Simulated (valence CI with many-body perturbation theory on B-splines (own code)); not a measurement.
# A CI+MBPT run for Md⁸⁷⁺

Computed by valence CI with perturbative core correlation (CI+MBPT): four valence electrons over a frozen Dirac-Fock core [Ne], a basis of 6 s, 6 p, 5 d, 3 f, 1 g functions for each j, with the one-electron correlation potential Σ1 (screened to all orders), the two-electron term Σ2, the three-electron term Σ3, Breit, model QED; selected single and double excitations, second order for the rest, scaled by the run's own slope (own B-spline code, finite nucleus).

Command, and the settings that its task file holds:

```sh
python run_cv.py task.json out
```

```
atom Md  Z=101  mass_number=258  rms_radius_fm=5.8921
core [Ne]
valence 3s2 3p2
avg = 1
basis = S
breit = 1
cap = 10000
capref = 1200
cscale = 1
de = 0.0
dress = 0
ecut = 1380.17
eps = 2e-08
extrap = 1
h = 0.27
hh = 1
l2 = 3
lcore = 6
maxit = 60
n2 = 5
natural = 1
nlev = 20
nno = [3, 3, 3, 2, 1]
nroot = 26
nsp = [3, 3, 2, 1, 0]
pt2 = 1
qed = 1
rpa = 1
s1 = 1
s2 = 1
s3 = 1
screen = 1
tol = 2e-05
whole = 1
```

It took 8.8 s on 1 thread of Intel(R) Xeon(R) 6975P-C (Granite Rapids), on a shared host.

Log. The first blocks belong to the next ion, which gives the ionisation energy. Fields: 2J, parity (1 odd), roots, reference size, generating configurations, candidates as configurations/state functions, variational space P, stored matrix elements, Davidson steps; e2 is the range of second-order energies in hartree. The first line gives the box (bohr), its intervals, the orbitals and the steps of their self-consistent field. Window is the range of levels sought, series limit the energy at which the first omitted orbital would enter, core excitation an estimate of the first excitation out of the core, left out the lowest levels not solved, and shifts from estimates the range by which levels moved from their first estimate, all in cm⁻¹.

```
rmax 1.0 intervals 52 orbitals 36 references ['3s2 3p2', '3s2 3p 3d', '3s 3p3', '3s2 3d2', '3s 3p2 3d'] scf 2 t 0.3
2J=1 par=1 roots 2 ref 37 generators 2 cand 653/940 P 580/857 nnz 0 it 0
2J=1 par=1 roots 2 ref 37 generators 4 cand 344/488 P 653/967 nnz 0 it 0
   second order: generators 7 cand 497/744 e2 -0.00000 -0.00000
reference levels 488, estimated 119, window 29955364 1/cm; series limit 81280080, core excitation 124100078
2J=0 par=0 roots 3 ref 24 generators 6 cand 1136/1714 P 1923/3038 nnz 8.2e+05 it 3
2J=0 par=0 roots 3 ref 24 generators 8 cand 1257/2068 P 2017/3209 nnz 9.3e+05 it 3
   second order: generators 11 cand 1163/1897 e2 -0.00000 -0.00000
2J=2 par=0 roots 3 ref 41 generators 3 cand 1347/4986 P 1151/3552 nnz 1.4e+06 it 4
2J=2 par=0 roots 3 ref 41 generators 6 cand 2248/8771 P 1915/6614 nnz 4.9e+06 it 4
   second order: generators 9 cand 1722/7366 e2 -0.00001 -0.00000
2J=4 par=0 roots 5 ref 62 generators 7 cand 2542/11594 P 1217/3581 nnz 1.4e+06 it 4
2J=4 par=0 roots 5 ref 62 generators 12 cand 2926/16932 P 2472/9975 nnz 9.5e+06 it 5
   second order: generators 18 cand 1671/10538 e2 -0.00002 -0.00001
2J=4 par=1 roots 7 ref 66 generators 10 cand 3053/16396 P 1119/3591 nnz 1.4e+06 it 4
2J=4 par=1 roots 7 ref 66 generators 16 cand 2974/16809 P 2460/10000 nnz 9.2e+06 it 5
   second order: generators 19 cand 1633/10400 e2 -0.00002 -0.00000
2J=2 par=1 roots 6 ref 55 generators 10 cand 3003/12552 P 1307/3570 nnz 1.3e+06 it 4
2J=2 par=1 roots 6 ref 55 generators 16 cand 2649/11534 P 2436/7984 nnz 5.7e+06 it 5
   second order: generators 19 cand 2002/9808 e2 -0.00002 -0.00000
2J=6 par=1 roots 4 ref 57 generators 7 cand 2705/15854 P 1109/3577 nnz 1.4e+06 it 4
2J=6 par=1 roots 4 ref 57 generators 13 cand 2873/17253 P 2262/9291 nnz 8.4e+06 it 5
   second order: generators 16 cand 1720/11539 e2 -0.00002 -0.00001
2J=6 par=0 roots 2 ref 44 generators 4 cand 2482/14955 P 954/3550 nnz 1.5e+06 it 4
2J=6 par=0 roots 2 ref 44 generators 5 cand 2475/14780 P 1916/8655 nnz 8e+06 it 5
   second order: generators 10 cand 1769/10509 e2 -0.00002 -0.00001
2J=0 par=1 roots 3 ref 21 generators 6 cand 1496/2439 P 1912/2987 nnz 8e+05 it 3
2J=0 par=1 roots 3 ref 21 generators 7 cand 1446/2583 P 2001/3127 nnz 8.6e+05 it 4
   second order: generators 10 cand 1357/2443 e2 -0.00001 -0.00000
2J=8 par=0 roots 1 ref 34 generators 3 cand 2040/12256 P 1133/3544 nnz 1.4e+06 it 4
2J=8 par=0 roots 1 ref 34 generators 4 cand 1982/11932 P 1778/6818 nnz 4.8e+06 it 5
   second order: generators 7 cand 1626/9403 e2 -0.00002 -0.00002
2J=8 par=1 roots 1 ref 38 generators 3 cand 1939/10388 P 959/3547 nnz 1.6e+06 it 4
2J=8 par=1 roots 1 ref 38 generators 3 cand 1682/9378 P 1253/4862 nnz 3.1e+06 it 4
   second order: generators 6 cand 1853/10212 e2 -0.00002 -0.00002
left out: unestimated 43696397, estimated 32129582, shifts from estimates 0 to 90
operators 0.4
```

The Davidson iterations converged. The settings are bad on purpose, so the numbers may not be properties of the ion.

The last digits are not significant, and no measured levels were compared; by estimate large intervals hold to a few tenths of a per cent, small ones and those within an open d or f shell to about a per cent.

* Valence energy: -2205.809 hartree
* Ionisation energy: 14565 eV (NIST: 14560 ± 250 eV (theoretical))
* Reference configurations for the orbitals: 3s2 3p2, 3s2 3p 3d, 3s 3p3, 3s2 3d2, 3s 3p2 3d
* Radial orbitals: 36
* Box radius: 0.9578 bohr
* Largest variational space: 10000
* Lowest levels: (3s^2 3p1/2^2) J=0 0.0, (3s^2 3p1/2 3p3/2) J=1 1678.4, (3s^2 3p1/2 3p3/2) J=2 1690.7, (3s 3p1/2^2 3p3/2) J=2 1966.8, (3s 3p1/2^2 3p3/2) J=1 1998.7, (3s^2 3p1/2 3d3/2) J=2 2005.2, (3s^2 3p1/2 3d3/2) J=1 2084.9, (3s 3p1/2^2 3d3/2) J=1 2301.1, (3s 3p1/2^2 3d3/2) J=2 2313.0, (3s^2 3p1/2 3d5/2) J=2 2375.8, (3s^2 3p1/2 3d5/2) J=3 2379.7, (3s 3p1/2^2 3d5/2) J=3 2665.0, (3s 3p1/2^2 3d5/2) J=2 2687.2, (3s^2 3p3/2^2) J=2 3382.4 eV

Levels are named by their leading jj configuration (3d3/2^4 stands for four electrons in 3d with j = 3/2), which in mixed levels can hold well under half, so a name can repeat and another be missing.
